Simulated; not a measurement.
**Which isomer of B2H4O2 gives these data?**

These gas-phase data were calculated for one isomer of B2H4O2 at BLYP-D3(BJ)/def2-SVP (harmonic, unscaled wavenumbers; equilibrium rotational constants with average atomic masses):

| Quantity | Value |
| --- | --- |
| rotational constants | 27.25, 3.736, 3.602 GHz |
| all wavenumbers above 1500 cm⁻¹ | 3665, 3665, 2431, 2415 |

Candidates:

(1) `BOBO`, a singlet
(2) `OBBO`, a singlet

Q: Assign the data to one candidate and say why.

A: Candidate (2). 2 modes lie between 3300 and 4000 cm⁻¹, one for each O–H bond, while (1) has 1.

The same quantities for all candidates:

|  | rotational constants (GHz) | wavenumbers above 1500 cm⁻¹ | E above the lowest, BLYP-D3(BJ)/def2-SVP (kcal/mol) |
| --- | --- | --- | --- |
| (1) | 39.33, 4.391, 4.097 | 3732, 2567, 2544, 2477, 1560 | 0.0 |
| (2) | 27.25, 3.736, 3.602 | 3665, 3665, 2431, 2415 | 37.2 |

Harmonic stretches to hydrogen usually lie a few per cent above observed fundamentals. Each candidate is one conformer. Programs: an electronic-structure code.

Timing: 4 timed runs behind this (inputs of 8 atoms) took 27 s to 2 min of wall time each, on one thread of AMD EPYC (Zen 3). Launch command: `dft run input.yaml --threads 1 --pin off --max-ram 2610MiB --events-out events.jsonl --progress --plain --runs-dir runs`. The hosts were shared, and the program was a development build.
